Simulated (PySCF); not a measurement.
C$_{2}$H$_{8}$BClOSi (SMILES CB(C)O[SiH2]Cl), singlet, geometry from GFN2-xTB; PySCF with M062X/6-31G, IEF-PCM(2-propanol).

Input for PySCF:
```python
from pyscf import gto, scf, dft, solvent

mol = gto.Mole()
mol.atom = '''
    Si    1.197998    0.096333   -0.619249
    Cl    2.140281   -0.017754    1.147637
    O    -0.344816   -0.233446   -0.344235
    B    -1.663277   -0.062436   -0.271944
    C    -2.560940   -1.250753    0.282059
    C    -2.320471    1.307776   -0.740937
    H     1.396158    1.441676   -1.152538
    H     1.650824   -0.961257   -1.512714
    H    -2.790242   -1.074224    1.332120
    H    -3.513787   -1.326014   -0.235075
    H    -2.060243   -2.213549    0.223336
    H    -1.606643    2.127550   -0.757939
    H    -2.707651    1.198357   -1.753078
    H    -3.161788    1.598233   -0.117585
'''
mol.basis = '6-31g'
mol.charge = 0
mol.spin = 0
mol.verbose = 4
mol.build()

mf = dft.RKS(mol)
mf.xc = 'm062x'
mf = mf.PCM()
mf.with_solvent.method = 'IEF-PCM'
mf.with_solvent.eps = 19.264
mf.kernel()
```

Output, abridged:

```
PySCF version 2.14.0

[INPUT] verbose = 4
[INPUT] num. atoms = 14
[INPUT] num. electrons = 64
[INPUT] charge = 0
[INPUT] spin (= nelec alpha-beta = 2S) = 0
[INPUT] symmetry False subgroup None
[INPUT] Mole.unit = angstrom
[INPUT] Symbol           X                Y                Z      unit          X                Y                Z       unit  Magmom
[...]
nuclear repulsion = 344.266774261204
number of shells = 50
number of NR pGTOs = 212
number of NR cGTOs = 78
basis = 6-31g
ecp = {}

******** <class 'pyscf.solvent._attach_solvent.PCMRKS'> ********
method = PCMRKS
initial guess = minao
damping factor = 0
level_shift factor = 0
DIIS = <class 'pyscf.scf.diis.CDIIS'>
diis_start_cycle = 1
diis_space = 8
diis_damp = 0
SCF conv_tol = 1e-09
SCF conv_tol_grad = None
SCF max_cycles = 50
direct_scf = True
direct_scf_tol = 1e-13
XC library pyscf.dft.libxc version 7.1.2
    S. Lehtola, C. Steigemann, M. J. T. Oliveira, and M. A. L. Marques,  SoftwareX 7, 1–5 (2018)
XC functionals = m062x
    Y. Zhao and D. G. Truhlar,  Theor. Chem. Acc. 120, 215 (2008)
    Y. Zhao and D. G. Truhlar,  Theor. Chem. Acc. 120, 215 (2008)
radial grids:
    Treutler-Ahlrichs [JCP 102, 346 (1995); DOI:10.1063/1.469408] (M4) radial grids

becke partition: Becke, JCP 88, 2547 (1988); DOI:10.1063/1.454033
pruning grids: <function nwchem_prune>
grids dens level: 3
symmetrized grids: False
atomic radii adjust function: <function treutler_atomic_radii_adjust>
small_rho_cutoff = 0
******** <class 'pyscf.solvent.pcm.PCM'> (In testing) ********

WARN: PCM is an experimental feature. It is still in testing.
Features and APIs may be changed in the future.

lebedev_order = 29 (302 grids per sphere)
eps = 19.264
frozen = False
Set gradient conv threshold to 3.16228e-05
Initial guess from minao.
tot grids = 172888
PCM E_diel = -0.00037907991489798
Solvent Energy = -0.00037907991489798
init E= -931.44237452592
[...]
PCM E_diel = -0.00851251884973327
Solvent Energy = -0.00851251884973327
cycle= 1 E= -930.55378950917  delta_E= 0.889  |g|= 0.649  |ddm|= 3.25
[...]
PCM E_diel = -0.00344656658392073
Solvent Energy = -0.00344656658392073
cycle= 2 E= -930.559150886383  delta_E= -0.00536  |g|= 0.701  |ddm|= 1.19
[...]
PCM E_diel = -0.00468305528928221
Solvent Energy = -0.00468305528928221
cycle= 3 E= -930.651884046648  delta_E= -0.0927  |g|= 0.0862  |ddm|= 0.606
[...]
PCM E_diel = -0.00502237304659932
Solvent Energy = -0.00502237304659932
cycle= 4 E= -930.653500443778  delta_E= -0.00162  |g|= 0.0232  |ddm|= 0.103
[...]
PCM E_diel = -0.00495610306509143
Solvent Energy = -0.00495610306509143
cycle= 5 E= -930.653649042147  delta_E= -0.000149  |g|= 0.00334  |ddm|= 0.0284
[...]
PCM E_diel = -0.00494414265460129
Solvent Energy = -0.00494414265460129
cycle= 6 E= -930.653653002537  delta_E= -3.96e-06  |g|= 0.000862  |ddm|= 0.00668
[...]
PCM E_diel = -0.00495051196862999
Solvent Energy = -0.00495051196862999
cycle= 7 E= -930.653653258168  delta_E= -2.56e-07  |g|= 0.000239  |ddm|= 0.00162
[...]
PCM E_diel = -0.00494976362711519
Solvent Energy = -0.00494976362711519
cycle= 8 E= -930.653653280172  delta_E= -2.2e-08  |g|= 3.47e-05  |ddm|= 0.000442
[...]
PCM E_diel = -0.00494988673555283
Solvent Energy = -0.00494988673555283
cycle= 9 E= -930.653653280993  delta_E= -8.21e-10  |g|= 8.68e-06  |ddm|= 0.000103
[...]
PCM E_diel = -0.00494986018366168
Solvent Energy = -0.00494986018366168
Extra cycle  E= -930.653653281025  delta_E= -3.16e-11  |g|= 4.69e-06  |ddm|= 2.11e-05
converged SCF energy = -930.653653281025
```
